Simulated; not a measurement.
A run on CH4OSeSi (`[SeH][SiH]1CO1`) with other settings.

```yaml
crystal:
  periodic: [false, false, false]
  atoms:
    - {symbol: Se, position_ang: [-1.174960, 1.830324, -1.078846]}
    - {symbol: Si, position_ang: [0.348697, 0.686339, 0.116559]}
    - {symbol: C, position_ang: [0.234383, -1.054782, 0.562356]}
    - {symbol: O, position_ang: [1.118134, -0.614765, -0.550669]}
    - {symbol: H, position_ang: [-1.799541, 0.595128, -1.571409]}
    - {symbol: H, position_ang: [1.167942, 1.669070, 0.854765]}
    - {symbol: H, position_ang: [-0.589951, -1.677447, 0.220034]}
    - {symbol: H, position_ang: [0.787595, -1.490966, 1.391609]}
basis:
  gaussian: {orbitals: def2-SVP}
hamiltonian: {xc: {name: HF}}
correlation: {method: mp2}
```

```sh
$ dft run in.yaml --threads 4 --pin off --events-out ev --progress --plain --max-ram 10444MiB
```

It prints (some lines left out):

```
Functional definition: HF
954 factors; integrals over basis functions are off by at most 1.1e-3 eV
mean field evaluation 1: about -76280.3290 eV, gradient 3.2e1 eV
mean field evaluation 2: about -76280.3321 eV, gradient 3.2e1 eV
mean field evaluation 4: about -76282.9874 eV, gradient 3.5e0 eV
mean field evaluation 8: about -76283.0325 eV, gradient 2.8e-4 eV
mean field -76283.03254082 eV, -2803.3497393787 hartree, gradient 2.8e-6 eV, S^2 0.000000; 0 other end points of the search recorded, 0 dependent functions left out
16 core orbitals not correlated: weight in the atoms' cores, before any rotation towards them, 1.000 or more for the frozen orbitals, at most 0.000 for the correlated occupied ones
reference -76283.03254082 eV, -2803.3497393787 hartree; 17, 17 occupied and 65, 65 virtual orbitals, 954 factors
second order -17.75177549 eV of doubles, -0.00000000 eV of singles
Total energy: -76300.78431631 eV, -2804.0021050952 hartree
```

Run time 0.5 s (4 threads of an Arm Neoverse V2 on a shared host); peak host memory 0.18 GiB.
